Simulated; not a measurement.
Series: H-ended zinc-blende III-V and SiC nanodots of 14 atoms. All species are isolated molecules in the gas phase. Each species was relaxed from one start; no search for lower structures was made at this level. In the def2 sets, heavy atoms carry core potentials.

Level of theory: PBE-D3(BJ)/def2-SVP.

```csv
species,vertical ionisation energy (Delta-SCF) (eV),LUMO (eV),HOMO (eV)
AlAs,7.66,-2.20,-6.01
AlP,7.79,-1.96,-6.13
InSb,7.23,-2.74,-5.64
BP (B7P7H20 nanodot),7.89,-1.77,-5.75
AlN (Al7N7H20 nanodot),7.64,-0.92,-5.77
GaN (Ga7N7H20 nanodot),7.58,-1.32,-5.49
```
